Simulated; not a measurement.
The gradient vanishes at this geometry of C2H4Ge2 (point group C2v).

```xyz
8

Ge     1.4084     1.0734    -0.2340
Ge    -1.0660     1.2934     0.6180
C     -0.2288    -1.5811    -0.2567
C     -0.0404    -0.2782    -0.0455
H      0.5861     1.7039     1.2618
H     -0.0348     2.1037    -0.6434
H      0.5598    -2.2350    -0.6502
H     -1.1841    -2.0801    -0.0500
```
Charge 0, spin multiplicity 1.

**Question.** Is this stationary point a minimum or a saddle point for PBE/def2-TZVP, restricted? Give the evidence from the Hessian.

**Answer.** Minimum. Modes (cm⁻¹): 189, 243, 281, 455, 462, 551 (the lowest ones). Another start of this set ends 37.96 kJ/mol lower at this level ([CH3][Ge]1=[Ge]=[CH]1; Cs).
